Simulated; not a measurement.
Reaction (ligand exchange at the Si–O bond): `C[Si](C)(C)OBF` + `[Li][OH]` → `[Li][O][Si](C)(C)C` + `OBF`

Program: an electronic-structure code. Geometries: PBE0-D4/def2-TZVP. ΔE: electronic, gas phase. CBS: MP2 limit from def2 TZ/QZ plus the TZ coupled-cluster correction, frozen cores. This one scheme is used for every species. DFT in def2-TZVPP. B3LYP here is the variant with VWN-RPA as its local correlation; programs differ in this. For Li outer-core shells are correlated without core-valence functions, which leaves a few kJ/mol of doubt a bond. Each species was taken in one conformer, which may not be the lowest.

| level | ΔE (kcal/mol) | difference from CCSD(T)/CBS |
| --- | --- | --- |
| LDA (SPW92) | -6.4 | 0.4 |
| BLYP-D4 | -5.7 | 1.1 |
| r2SCAN-D4 | -6.9 | -0.1 |
| B97M-V | -6.9 | -0.1 |
| PBE0-D4 | -6.7 | 0.1 |
| r2SCANh-D4 | -7.0 | -0.2 |
| BHLYP-D4 | -6.2 | 0.6 |
| PBE-QIDH | -7.7 | -0.9 |
| revPBE | -7.4 | -0.6 |
| B3LYP | -6.8 | 0.0 |
| LC-ωPBE | -6.6 | 0.2 |
| CCSD(T)/def2-SVP | -10.8 | -4.0 |
| HF/def2-TZVPP | -7.9 | -1.1 |
| SCS-MP2/def2-TZVPP | -7.8 | -1.0 |
| HF/def2-QZVPP | -7.8 | -1.0 |
| HF/CBS(def2) | -7.8 | -1.0 |
| CCSD(T)/CBS | -6.8 | 0 |

Largest T1 diagnostic among the species: 0.013.

The D4 term adds +0.9 kcal/mol with B3LYP and +0.5 kcal/mol with PBE0; it sums over pairs of atoms, weighted by their polarisabilities, and B3LYP, whose exchange is more repulsive, gets the larger term. At CCSD(T), def2-SVP lies −4.0 kcal/mol from the extrapolated value and def2-TZVPP −1.2 kcal/mol.

CCSD(T)/CBS has its own doubt, a few kJ/mol and more with outer-core shells, so smaller differences from it don't rank the levels.

Wall-clock times of runs on species here (3 to 17 atoms): CCSD(T)/def2-SVP single point (4 runs), 0.4 to 10 s each on 2 threads, plus one NVIDIA H100 GPU for 2 of the runs; CCSD(T)/def2-QZVPP single point (2 runs), 3.2 to 80 s each on 2 threads. The processor was AMD EPYC 7R13 (where recorded). Some hosts and some GPUs were shared, so the times are rough. The program was a development build.
